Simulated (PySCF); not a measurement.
Al2(mu-OMe)2(OH)4 (C2H10Al2O6), SMILES C[O][Al]([OH])[OH].C[O][Al]([OH])[OH] (of the two monomers; the molecule is their bridged dimer), neutral, multiplicity 1. Atoms are numbered in the order given.

```xyz
20

Al    -0.0023    -0.0090     1.4002
Al     0.0023     0.0090    -1.4002
O     -0.5118     1.0854     0.0092
C     -0.6064     2.4969     0.0273
H     -0.0810     2.8900     0.9107
H     -1.6617     2.8079     0.0580
H     -0.1351     2.9094    -0.8778
O      1.2609     0.8021     2.2199
H      1.3683     0.7276     3.1689
O     -1.1868    -0.7766     2.3654
H     -1.9850    -1.1894     2.0354
O      0.5118    -1.0854    -0.0092
C      0.6064    -2.4969    -0.0273
H      0.0810    -2.8900    -0.9107
H      0.1351    -2.9094     0.8778
H      1.6617    -2.8079    -0.0580
O      1.1868     0.7766    -2.3654
H      1.9850     1.1894    -2.0354
O     -1.2609    -0.8021    -2.2199
H     -1.3683    -0.7276    -3.1689
```
Charge 0, spin multiplicity 1.

Geometry optimised at PBE0-D3(BJ)/def2-SVP. The isomer is the one that the SMILES or the coordinates give; other isomers of the formula were not compared. One conformer was computed; it need not be the lowest.

All values below come from PBE0-D3(BJ)/def2-SVP (PySCF).

Frequencies are harmonic and unscaled.

```json
[
 {"mode": "1", "ν (cm⁻¹)": "52", "IR (km/mol)": "3.2", "moving atoms (share of kinetic energy)": "O 77 %, H 12 %, C 11 %"},
 {"mode": "2", "ν (cm⁻¹)": "72", "IR (km/mol)": "3.9", "moving atoms (share of kinetic energy)": "C 44 %, H 28 %, O 20 %"},
 {"mode": "3", "ν (cm⁻¹)": "80", "IR (km/mol)": "0.0", "moving atoms (share of kinetic energy)": "O 52 %, C 29 %, H 19 %"},
 {"mode": "4", "ν (cm⁻¹)": "93", "IR (km/mol)": "11.9", "moving atoms (share of kinetic energy)": "O 84 %, H 15 %"},
 {"mode": "5", "ν (cm⁻¹)": "120", "IR (km/mol)": "0.0", "moving atoms (share of kinetic energy)": "H 61 %, O 20 %, C 18 %"},
 {"mode": "6", "ν (cm⁻¹)": "127", "IR (km/mol)": "2.6", "moving atoms (share of kinetic energy)": "H 88 %"},
 {"mode": "7", "ν (cm⁻¹)": "137", "IR (km/mol)": "0.0", "moving atoms (share of kinetic energy)": "H 58 %, C 22 %, O 20 %"},
 {"mode": "8", "ν (cm⁻¹)": "166", "IR (km/mol)": "8.5", "moving atoms (share of kinetic energy)": "C 49 %, H 35 %, O 12 %"},
 {"mode": "9", "ν (cm⁻¹)": "170", "IR (km/mol)": "0.0", "moving atoms (share of kinetic energy)": "O 82 %, H 15 %"},
 {"mode": "10", "ν (cm⁻¹)": "197", "IR (km/mol)": "23.4", "moving atoms (share of kinetic energy)": "O 70 %, C 11 %, H 10 %, Al 9 %"},
 {"mode": "11", "ν (cm⁻¹)": "206", "IR (km/mol)": "0.0", "moving atoms (share of kinetic energy)": "O 55 %, Al 29 %, H 14 %"},
 {"mode": "12", "ν (cm⁻¹)": "210", "IR (km/mol)": "0.0", "moving atoms (share of kinetic energy)": "H 47 %, O 45 %"},
 {"mode": "13", "ν (cm⁻¹)": "231", "IR (km/mol)": "67.4", "moving atoms (share of kinetic energy)": "O 55 %, H 27 %, Al 17 %"},
 {"mode": "14", "ν (cm⁻¹)": "277", "IR (km/mol)": "351.7", "moving atoms (share of kinetic energy)": "H 84 %, O 14 %"},
 {"mode": "15", "ν (cm⁻¹)": "293", "IR (km/mol)": "0.0", "moving atoms (share of kinetic energy)": "H 80 %, O 16 %"},
 {"mode": "16", "ν (cm⁻¹)": "299", "IR (km/mol)": "31.8", "moving atoms (share of kinetic energy)": "H 90 %, O 9 %"},
 {"mode": "17", "ν (cm⁻¹)": "306", "IR (km/mol)": "0.0", "moving atoms (share of kinetic energy)": "H 62 %, O 34 %"},
 {"mode": "18", "ν (cm⁻¹)": "340", "IR (km/mol)": "0.0", "moving atoms (share of kinetic energy)": "Al 66 %, O 21 %, H 8 %"},
 {"mode": "19", "ν (cm⁻¹)": "347", "IR (km/mol)": "70.4", "moving atoms (share of kinetic energy)": "O 71 %, H 15 %, Al 12 %"},
 {"mode": "20", "ν (cm⁻¹)": "352", "IR (km/mol)": "0.0", "moving atoms (share of kinetic energy)": "Al 36 %, O 36 %, C 14 %, H 13 %"},
 {"mode": "21", "ν (cm⁻¹)": "491", "IR (km/mol)": "0.0", "moving atoms (share of kinetic energy)": "O 45 %, C 29 %, H 14 %, Al 12 %"},
 {"mode": "22", "ν (cm⁻¹)": "553", "IR (km/mol)": "0.0", "moving atoms (share of kinetic energy)": "O 75 %, H 12 %, Al 12 %"},
 {"mode": "23", "ν (cm⁻¹)": "561", "IR (km/mol)": "291.4", "moving atoms (share of kinetic energy)": "H 52 %, O 27 %, Al 16 %"},
 {"mode": "24", "ν (cm⁻¹)": "569", "IR (km/mol)": "255.0", "moving atoms (share of kinetic energy)": "Al 43 %, H 24 %, O 23 %, C 10 %"},
 {"mode": "25", "ν (cm⁻¹)": "578", "IR (km/mol)": "0.0", "moving atoms (share of kinetic energy)": "H 77 %, O 18 %"},
 {"mode": "26", "ν (cm⁻¹)": "619", "IR (km/mol)": "289.9", "moving atoms (share of kinetic energy)": "H 62 %, O 33 %"},
 {"mode": "27", "ν (cm⁻¹)": "624", "IR (km/mol)": "0.0", "moving atoms (share of kinetic energy)": "H 69 %, O 30 %"},
 {"mode": "28", "ν (cm⁻¹)": "639", "IR (km/mol)": "216.2", "moving atoms (share of kinetic energy)": "O 71 %, H 23 %"},
 {"mode": "29", "ν (cm⁻¹)": "812", "IR (km/mol)": "370.0", "moving atoms (share of kinetic energy)": "O 48 %, Al 41 %, H 12 %"},
 {"mode": "30", "ν (cm⁻¹)": "834", "IR (km/mol)": "0.0", "moving atoms (share of kinetic energy)": "O 46 %, Al 44 %, H 9 %"},
 {"mode": "31", "ν (cm⁻¹)": "916", "IR (km/mol)": "0.0", "moving atoms (share of kinetic energy)": "Al 49 %, O 45 %"},
 {"mode": "32", "ν (cm⁻¹)": "930", "IR (km/mol)": "256.7", "moving atoms (share of kinetic energy)": "Al 51 %, O 42 %"},
 {"mode": "33", "ν (cm⁻¹)": "1142", "IR (km/mol)": "567.6", "moving atoms (share of kinetic energy)": "O 51 %, C 44 %"},
 {"mode": "34", "ν (cm⁻¹)": "1183", "IR (km/mol)": "0.0", "moving atoms (share of kinetic energy)": "H 70 %, C 20 %, O 10 %"},
 {"mode": "35", "ν (cm⁻¹)": "1184", "IR (km/mol)": "10.2", "moving atoms (share of kinetic energy)": "H 75 %, C 19 %"},
 {"mode": "36", "ν (cm⁻¹)": "1196", "IR (km/mol)": "0.0", "moving atoms (share of kinetic energy)": "O 55 %, C 35 %, H 10 %"},
 {"mode": "37", "ν (cm⁻¹)": "1210", "IR (km/mol)": "0.0", "moving atoms (share of kinetic energy)": "H 73 %, C 19 %"},
 {"mode": "38", "ν (cm⁻¹)": "1211", "IR (km/mol)": "7.8", "moving atoms (share of kinetic energy)": "H 73 %, C 19 %"},
 {"mode": "39", "ν (cm⁻¹)": "1462", "IR (km/mol)": "0.0", "moving atoms (share of kinetic energy)": "H 88 %, C 10 %"},
 {"mode": "40", "ν (cm⁻¹)": "1467", "IR (km/mol)": "0.0", "moving atoms (share of kinetic energy)": "H 88 %, C 10 %"},
 {"mode": "41", "ν (cm⁻¹)": "1476", "IR (km/mol)": "0.0", "moving atoms (share of kinetic energy)": "H 97 %"},
 {"mode": "42", "ν (cm⁻¹)": "1476", "IR (km/mol)": "11.6", "moving atoms (share of kinetic energy)": "H 97 %"},
 {"mode": "43", "ν (cm⁻¹)": "1483", "IR (km/mol)": "8.6", "moving atoms (share of kinetic energy)": "H 97 %"},
 {"mode": "44", "ν (cm⁻¹)": "1483", "IR (km/mol)": "0.0", "moving atoms (share of kinetic energy)": "H 97 %"},
 {"mode": "45", "ν (cm⁻¹)": "3050", "IR (km/mol)": "96.8", "moving atoms (share of kinetic energy)": "H 98 %"},
 {"mode": "46", "ν (cm⁻¹)": "3052", "IR (km/mol)": "0.0", "moving atoms (share of kinetic energy)": "H 98 %"},
 {"mode": "47", "ν (cm⁻¹)": "3155", "IR (km/mol)": "0.0", "moving atoms (share of kinetic energy)": "H 90 %, C 10 %"},
 {"mode": "48", "ν (cm⁻¹)": "3155", "IR (km/mol)": "28.7", "moving atoms (share of kinetic energy)": "H 90 %, C 10 %"},
 {"mode": "49", "ν (cm⁻¹)": "3161", "IR (km/mol)": "0.0", "moving atoms (share of kinetic energy)": "H 90 %, C 10 %"},
 {"mode": "50", "ν (cm⁻¹)": "3162", "IR (km/mol)": "15.8", "moving atoms (share of kinetic energy)": "H 90 %, C 10 %"},
 {"mode": "51", "ν (cm⁻¹)": "3990", "IR (km/mol)": "186.0", "moving atoms (share of kinetic energy)": "H 94 %"},
 {"mode": "52", "ν (cm⁻¹)": "3990", "IR (km/mol)": "0.0", "moving atoms (share of kinetic energy)": "H 94 %"},
 {"mode": "53", "ν (cm⁻¹)": "3996", "IR (km/mol)": "150.0", "moving atoms (share of kinetic energy)": "H 94 %"},
 {"mode": "54", "ν (cm⁻¹)": "3996", "IR (km/mol)": "0.0", "moving atoms (share of kinetic energy)": "H 94 %"}
]
```
